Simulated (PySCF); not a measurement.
Isomers of C2H12Si3, mass 120.025 u with the commonest isotopes. Computed with PySCF 2.14.0, PBE0-D3(BJ)/def2-SVP geometry optimisation, gas phase. One conformer each, none proved a minimum here; rigid rotors.

Problem. Order these by rotational constant A, largest first.
A. `[CH3:1][SiH2:2][CH:3]([SiH3:4])[SiH3:5]` with C1–Si2–C3–Si4 -65°
B. `C[Si](C)([SiH3])[SiH3]` (Si(SiH3)2Me2)
C. `[SiH3:1][CH2:2][CH:3]([SiH3:4])[SiH3:5]` with Si1–C2–C3–Si4 68°

Solution. C (2966 MHz), A (2694 MHz), B (2185 MHz).

Problem. Order these by rotational constant C, largest first.
A. `[CH3:1][SiH2:2][CH:3]([SiH3:4])[SiH3:5]` with C1–Si2–C3–Si4 -65°
B. `[SiH3:1][CH2:2][CH:3]([SiH3:4])[SiH3:5]` with Si1–C2–C3–Si4 68°
C. `[Si]([SiH3])(C)(C)[SiH3]` (Si(SiH3)2Me2)

Solution. C (1319 MHz), A (1088 MHz), B (982.3 MHz).

Problem. Order these by radius of gyration √(Σ m r²/M), smallest first.
A. `[SiH3:1][CH2:2][CH:3]([SiH3:4])[SiH3:5]` with Si1–C2–C3–Si4 68°
B. `[CH3:1][SiH2:2][CH:3]([SiH3:4])[SiH3:5]` with C1–Si2–C3–Si4 -65°
C. `[Si]([SiH3])([SiH3])(C)C` (Si(SiH3)2Me2)

Solution. C (1.978 Å), B (2.009 Å), A (2.104 Å).

```tsv
SMILES	point group	Ia (u·Å²)	Ib (u·Å²)	Ic (u·Å²)	κ	μa (D)	μb (D)	μc (D)
[SiH3]CC([SiH3])[SiH3]	C1	170.39	377.82	514.48	-0.64	0.10	0.48	0.11
C[Si](C)([SiH3])[SiH3]	–	231.28	324.54	383.06	-0.45	0.00	1.36	0.00
C[SiH2]C([SiH3])[SiH3]	C1	187.61	316.66	464.55	-0.37	0.89	0.19	0.89
```

Time and hardware: 3 timed runs behind this (PBE0-D3(BJ)/def2-SVP geometry optimisation; inputs of 17 atoms) needed 42 to 77 s of wall time each, on one thread of Arm Neoverse V1 or Arm Neoverse V2. The hosts were shared with other jobs.
